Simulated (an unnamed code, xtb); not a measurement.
Isomers of C6H7S+ in order of energy

4 gas-phase structures of C6H7S+, from a drawn sample of its isomers (lower ones may exist). Each was relaxed with GFN2-xTB; where two conformers were screened, the lower at r2SCAN-D4/def2-SVP is listed:

A. `C1=C[CH+]CSC=C1`, a singlet
B. `C=C[C+]1C=CSC1`, a singlet
C. `Cc1ccc[s+]c1`, a singlet
D. `Cc1cc[s+]cc1`, a singlet

Problem. Make a reasoned guess at their ranking by r2SCAN-D4/def2-SVP single-point energy.

Solution. Calculated order at r2SCAN-D4/def2-SVP: D (0.000), C (0.088), B (0.857), A (1.160) eV.

Energies above the lowest of each column, in eV; the last columns are at PBE-D3(BJ)/def2-SVP geometries and were run for some of them only (a dash: not run or not comparable):

| structure | GFN2-xTB | HF/STO-3G | r2SCAN-D4/def2-SVP | PBE-D3(BJ)/def2-SVP | CCSD(T)/def2-SVP + ΔMP2/def2-TZVPP |
| --- | --- | --- | --- | --- | --- |
| D | 0.000 | 0.000 | 0.000 | 0.000 | 0.000 |
| C | 0.088 | 0.141 | 0.088 | 0.080 | 0.048 |
| B | 0.754 | 1.106 | 0.857 | 0.815 | 0.883 |
| A | 1.133 | 1.725 | 1.160 | – | – |

Every level run on D puts it lowest or level with the lowest. Flexible structures stand in one conformer each, not always the lowest. Frequencies (GFN2-xTB) were run for B, C, D alone. Large T1 diagnostics make some coupled-cluster values less sure. ΔMP2 is the change of the MP2 energy from the smaller to the larger basis.

Over these structures GFN2-xTB departs from r2SCAN-D4/def2-SVP by 0.035 eV on average once a common shift is removed. The r2SCAN-D4/def2-SVP energy: about 1.8 s on a shared host (unnamed code, xtb 6.7.1).

Hardware for the timed runs behind this: 4 threads of Arm Neoverse V1. The machines were shared with other jobs. The unnamed code was a development build.
